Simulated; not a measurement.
Total energies of Cu(IH)F (C3H4CuFN2) from the program at PBE-D4/def2-TZVPD, gas phase (1 Eh = 27.2114 eV = 2625.5 kJ/mol). The reference geometry is relaxed at PBE0-D4/def2-SVP.

| state | geometry | energy (Eh) |
| --- | --- | --- |
| charge 0 singlet | reference | -1966.19082 |
| charge -1 doublet | reference | -1966.17926 |
| charge -1 doublet | relaxed at PBE0-D4/def2-SVPD | -1966.18050 |
| free Cu atom (doublet) | – | -1640.24452 |
| free C atom (triplet) | – | -37.79605 |
| free N atom (quartet) | – | -54.53224 |
| free H atom (doublet) | – | -0.49962 |
| free F atom (doublet) | – | -99.67049 |

Question: Work out the vertical electron affinity, to the doublet.

Answer: E(charge 0 singlet) − E(charge -1 doublet) = -1966.19082 − (-1966.17926) = -0.01156 Eh = -0.31 eV; negative, so the extra electron isn't bound.

Question: How much does the charge -1 doublet relax, and what is the adiabatic electron affinity?

Answer: Relaxation: -1966.17926 − (-1966.18050) = 0.00124 Eh = 0.03 eV. Adiabatic electron affinity: -0.01032 Eh = -0.28 eV, without zero-point energy. 

Question: What is the binding energy per atom against free atoms?

Answer: Atoms: 1 × (-1640.24452) + 3 × (-37.79605) + 2 × (-54.53224) + 4 × (-0.49962) + 1 × (-99.67049) = -1964.36612 Eh. Binding: -1964.36612 − (-1966.19082) = 1.82470 Eh = 49.65 eV, or 4.51 eV for each of 11 atoms (no zero-point energy, no counterpoise term).

At PBE-D4/def2-TZVPD the highest occupied level of the charge -1 doublet lies above zero (up to 1.78 eV). By energy differences it is unbound by 0.31 eV (vertical, against the charge 0 singlet, at PBE-D4/def2-TZVPD) and held by the finite basis. At PBE-D4/def2-TZVPD the highest occupied level of the relaxed charge -1 doublet lies above zero (up to 1.74 eV). By energy differences it is unbound by 0.28 eV (each at its own geometry, against the charge 0 singlet, at PBE-D4/def2-TZVPD) and held by the finite basis.

Timing: 3 timed runs behind this (PBE-D4/def2-TZVPD single point; inputs of 11 atoms) took 2.3 to 5.5 s of wall time each, on one NVIDIA H100 GPU, with 2 threads of AMD EPYC 7R13. Launch command: `dft run in.yaml --threads 2 --pin off --events-out ev --progress --plain --max-ram 22528MiB --backend cuda --devices 0, --max-vram 18GiB`. The hosts and some GPUs were shared with other jobs. The program was a development build.
